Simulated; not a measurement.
A set of 12 reactions (ligand exchange), with CCSD(T)/CBS values in kJ/mol:

| reaction | ΔE |
| --- | --- |
| `[SiH3]C[CH2][GeH3]` + `C[NH][InH2]` → `C[N]([GeH3])[InH2]` + `CC[SiH3]` | -29.1 |
| `CC#C[SiH2]C` + `S[SiH](Cl)Cl` → `C[SiH2]S[SiH](Cl)Cl` + `C#CC` | -30.9 |
| `[F][Ge]([F])([F])[SeH]` + H–F → `[F][Ge]([F])([F])[F]` + H₂Se | 13.9 |
| `OB([SiH3])C(F)Cl` + `O[CH2][AlH][Cl]` → `[SiH3]O[CH2][AlH][Cl]` + `OBC(F)Cl` | -128.1 |
| `CBC=S` + `NBN` → `CBNBN` + `C=S` | -103.6 |
| `[SiH3]C[CH2][GeH3]` + `OBF` → `FB[O][GeH3]` + `CC[SiH3]` | -39.5 |
| `[SiH3][CH2][GaH][Cl]` + `C[CH2][AlH][OH]` → `C[CH2][AlH][O][SiH3]` + `[CH3][GaH][Cl]` | -101.3 |
| `C=C([SiH3])S` + `OBF` → `FBO[SiH3]` + `C=CS` | -81.5 |
| `C=C[SiH2]N[SiH3]` + `[OH][AlH2]` → `[AlH2][O][SiH3]` + `C=C[SiH2]N` | -49.7 |
| `O[SiH](F)[SiH2]F` + HI → `O[SiH](I)[SiH2]F` + H–F | 44.8 |
| `CB(N)O[SiH3]` + H₂S → `CB(S)O[SiH3]` + NH₃ | 41.2 |
| `C#CC(=O)[SiH3]` + `O[Si]1(O)CO1` → `O[Si]1(O[SiH3])CO1` + `C#CC=O` | -119.5 |

Program: an electronic-structure code. Geometries: PBE0-D4/def2-TZVP. ΔE: electronic, gas phase. CBS: MP2 limit from def2 TZ/QZ plus the TZ coupled-cluster correction, frozen cores. This one scheme is used for every species. Functionals use def2-TZVPP. B3LYP here is the variant with VWN-RPA as its local correlation; programs differ in this. Elements past krypton have def2 core potentials. For Ga, Ge, I, In, Se outer-core shells are correlated without core-valence functions, which leaves a few kJ/mol of doubt a bond. Scalar relativity is left out up to krypton. One conformer a species, not always the lowest.

**Question.** Give the mean, mean absolute and largest difference (level minus CCSD(T)/CBS, kJ/mol) for: PBE-D4, B3LYP-D4, ωB97X-V, B2PLYP, r2SCAN, PBE0, B3LYP, SCS-MP2/def2-TZVPP, CCSD/def2-TZVPP, CCSD(T)/def2-TZVPP, MP2/def2-QZVPP, SCS-MP2/def2-QZVPP, HF/CBS(def2), CCSD/CBS(def2). (Best estimate.)

**Answer.** Computed: 
| level | mean | mean absolute | largest |
| --- | --- | --- | --- |
| PBE-D4 | 8.1 | 9.9 | 20.4 |
| B3LYP-D4 | 0.4 | 3.5 | 9.1 |
| ωB97X-V | -0.2 | 3.9 | 11.2 |
| B2PLYP | -0.9 | 5.9 | 14.2 |
| r2SCAN | 1.9 | 5.1 | 15.0 |
| PBE0 | 4.8 | 5.2 | 14.1 |
| B3LYP | 1.1 | 8.5 | 19.7 |
| SCS-MP2/def2-TZVPP | -3.7 | 6.5 | -14.0 |
| CCSD/def2-TZVPP | -1.6 | 5.8 | -14.0 |
| CCSD(T)/def2-TZVPP | -0.3 | 3.2 | -11.3 |
| MP2/def2-QZVPP | -2.0 | 2.8 | -8.6 |
| SCS-MP2/def2-QZVPP | -3.9 | 5.4 | -9.7 |
| HF/CBS(def2) | -11.4 | 21.1 | -32.5 |
| CCSD/CBS(def2) | -1.3 | 3.0 | -4.7 |

The largest T1 diagnostic in the set is 0.019, for `CBC=S` (customary mark 0.02).

CCSD(T)/CBS is a level of theory with its own doubt, and the functionals carry their triple-zeta basis error, so these figures describe this set and don't rank the functionals.

Wall-clock times of runs on species here (2 to 14 atoms): PBE-D4/def2-TZVPP single point (44 runs), 0.2 to 6 s each on 2 to 4 threads, plus one NVIDIA H100 GPU for 4 of the runs; wB97X-V/def2-TZVPP single point (44 runs), 0.4 to 18 s each on 2 to 4 threads, plus one NVIDIA H100 GPU for 4 of the runs; MP2/def2-QZVPP single point (32 runs), 3.6 to 51 s each on 2 to 4 threads, plus one NVIDIA H100 GPU for 4 of the runs; PBE0-D4/def2-TZVP vibrational analysis (37 runs), 1.2 s to 5.3 min each on 2 to 4 threads, plus one NVIDIA H100 GPU for one of the runs. They ran on various AMD EPYC, Arm Neoverse and Intel Xeon processors (where recorded). Some hosts and some GPUs were shared with other jobs. The program was a development build.
